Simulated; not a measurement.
Hs XI, 98 electrons, occupied as [Hg] 5f12 6p4 6d2 (not the ground configuration).

Calculated with a radial shooting solver on a logarithmic mesh with Libxc functionals: Dirac Kohn-Sham, PW91, spin-unpolarised, spherical densities, point nucleus; open shells are shared between the two j in proportion to 2j + 1.

Energy parts (Ry):
| part | energy |
|---|---|
| total | -85873.9618 |
| kinetic | 119972.4895 |
| electron-nucleus | -234297.8243 |
| Hartree | 29753.4236 |
| exchange-correlation | -1302.0506 |

Orbitals (lengths in bohr, moments of r in powers of bohr):
orbital     occ.  eigenvalue (Ry)   <1/r>
1s1/2          2        -12838.54   173.9
2s1/2          2        -2572.701   45.85
2p1/2          2        -2489.819   45.51
2p3/2          4        -1837.967   27.52
3s1/2          2        -690.4558   16.13
3p1/2          2        -653.6021   15.95
3p3/2          4        -497.2234   11.16
3d3/2          4        -444.3288   11.06
3d5/2          6        -416.5331   10.30
4s1/2          2        -201.4980   6.861
4p1/2          2        -184.3219   6.719
4p3/2          4        -140.4105   5.087
4d3/2          4        -114.9868   4.919
4d5/2          6        -107.6611   4.649
4f5/2          6        -74.22777   4.429
4f7/2          8        -72.10554   4.329
5s1/2          2        -59.05855   3.152
5p1/2          2        -51.67822   3.028
5p3/2          4        -39.41658   2.400
5d3/2          4        -28.99785   2.198
5d5/2          6        -27.21281   2.089
5f5/2    5.14286        -15.03006   1.724
5f7/2    6.85714        -14.66506   1.684
6s1/2          2        -18.94871   1.426
6p1/2    1.33333        -16.31021   1.325
6p3/2    2.66667        -13.50037   1.085
6d3/2        0.8        -10.14214  0.9252
6d5/2        1.2         -9.79556  0.8899
6f5/2          0         -6.44090  0.6721
6f7/2          0         -6.37910  0.6644
7s1/2          0         -8.76841  0.7233
7p1/2          0         -7.80205  0.6715
7p3/2          0         -6.91580  0.5873
7d3/2          0         -5.58077  0.5193
7d5/2          0         -5.44934  0.5077

The highest occupied level is 6d5/2 at -133.28 eV. Summed over all electrons, <r^2> = 30.81 bohr^2, which gives a Langevin (diamagnetic) susceptibility term of -24.4 x 10^-6 cm^3/mol. The density falls to 0.001 e/bohr^3 at r = 2.68 bohr.

Run on one thread of a shared host, so times are rough (Arm Neoverse N1): 0.33 s of CPU time, 0.33 s wall, 14 iterations on 2476 mesh points.
